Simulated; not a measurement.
Cost and result for the atomization energy of C₃H₅ClOSi, SMILES `O[SiH](Cl)C1=CC1` (11 atoms, 11 bonds).

Cartesian coordinates in Å:
```
O 1.573 -0.064 2.003
Si 1.196 0.602 0.563
Cl 0.641 2.571 0.787
C -0.204 -0.228 -0.257
C -1.116 -1.150 -0.309
C -1.148 -0.214 -1.452
H 0.898 -0.086 2.684
H 2.423 0.558 -0.250
H -1.571 -2.009 0.157
H -0.771 -0.533 -2.422
H -1.920 0.553 -1.503
```

Charge 0, multiplicity 1. All single points use the PBE0-D4/def2-TZVP geometry. It is one conformer, not always the lowest. Program: an electronic-structure code. All runs use 4 threads of an Arm Neoverse V1 on a shared host. Times are those of one run each, without the atoms' runs, and a repeat can differ threefold. Electronic energies, without spin–orbit coupling; frozen cores. CCSD(T)/CBS adds CCSD(T) − MP2 in def2-TZVPP to the MP2 limit, and its time is that of the two runs behind it. T1 = 0.011.

CCSD(T)/CBS is a level of theory with its own doubt, some kJ/mol a heavy atom from the limit and from the frozen cores, so smaller differences don't rank the functionals.

```tsv
level	functions	wall time
LDA (SPW92)/def2-TZVPP	278	1.7 s
PBE-D4/def2-TZVPP (with forces)	278	3.5 s
BHLYP-D4/def2-TZVPP	278	5.5 s
CAM-B3LYP-D4/def2-TZVPP	278	5.5 s
r2SCAN-D4/def2-TZVPP (with forces)	278	7.5 s
B2PLYP/def2-TZVPP	278	9 s
PBE-QIDH/def2-TZVPP	278	9 s
CCSD(T)/def2-SVP	117	10 s
ωB97X-V/def2-TZVPP	278	12 s
ωB97M-V/def2-TZVPP (with forces)	278	17 s
MP2/def2-QZVPP	518	46 s
CCSD(T)/def2-TZVPP	278	5.7 min
CCSD(T)/CBS(def2)	–	6.5 min
```

Problem. What atomization energy does each give, and how far from CCSD(T)/CBS? (Estimate.)

Solution. The calculation gave: 
```json
{"level": "LDA (SPW92)/def2-TZVPP", "atomization (kcal/mol)": "1217.2", "difference from CCSD(T)/CBS": "159.9", "per bond": "14.5"}
{"level": "PBE-D4/def2-TZVPP (with forces)", "atomization (kcal/mol)": "1083.9", "difference from CCSD(T)/CBS": "26.6", "per bond": "2.4"}
{"level": "BHLYP-D4/def2-TZVPP", "atomization (kcal/mol)": "1019.7", "difference from CCSD(T)/CBS": "-37.6", "per bond": "-3.4"}
{"level": "CAM-B3LYP-D4/def2-TZVPP", "atomization (kcal/mol)": "1057.2", "difference from CCSD(T)/CBS": "-0.1", "per bond": "0.0"}
{"level": "r2SCAN-D4/def2-TZVPP (with forces)", "atomization (kcal/mol)": "1062.5", "difference from CCSD(T)/CBS": "5.2", "per bond": "0.5"}
{"level": "B2PLYP/def2-TZVPP", "atomization (kcal/mol)": "1044.4", "difference from CCSD(T)/CBS": "-12.9", "per bond": "-1.2"}
{"level": "PBE-QIDH/def2-TZVPP", "atomization (kcal/mol)": "1055.6", "difference from CCSD(T)/CBS": "-1.7", "per bond": "-0.2"}
{"level": "CCSD(T)/def2-SVP", "atomization (kcal/mol)": "992.8", "difference from CCSD(T)/CBS": "-64.5", "per bond": "-5.9"}
{"level": "ωB97X-V/def2-TZVPP", "atomization (kcal/mol)": "1059.7", "difference from CCSD(T)/CBS": "2.4", "per bond": "0.2"}
{"level": "ωB97M-V/def2-TZVPP (with forces)", "atomization (kcal/mol)": "1061.4", "difference from CCSD(T)/CBS": "4.1", "per bond": "0.4"}
{"level": "MP2/def2-QZVPP", "atomization (kcal/mol)": "1075.1", "difference from CCSD(T)/CBS": "17.8", "per bond": "1.6"}
{"level": "CCSD(T)/def2-TZVPP", "atomization (kcal/mol)": "1027.0", "difference from CCSD(T)/CBS": "-30.3", "per bond": "-2.8"}
{"level": "CCSD(T)/CBS(def2)", "atomization (kcal/mol)": "1057.3", "difference from CCSD(T)/CBS": "0.0", "per bond": "0.0"}
```

From PBE to PBE0 (25 % exact exchange), in def2-TZVPP and without D4, the atomization energy moves by −19.7 kcal/mol: exact exchange takes away binding that semilocal exchange gives to molecules. Leaving LDA and LC-ωPBE aside and taking each functional with its dispersion term where it has one, the values spread over 64.2 kcal/mol, from BHLYP-D4 to PBE-D4. LDA lies +139.8 kcal/mol from PBE without D4, its usual overbinding. At CCSD(T), def2-SVP lies −64.5 kcal/mol from the extrapolated value and def2-TZVPP −30.3 kcal/mol: correlation converges slowly with the basis, and small sets miss more of it in the bonded molecule than in its fragments.
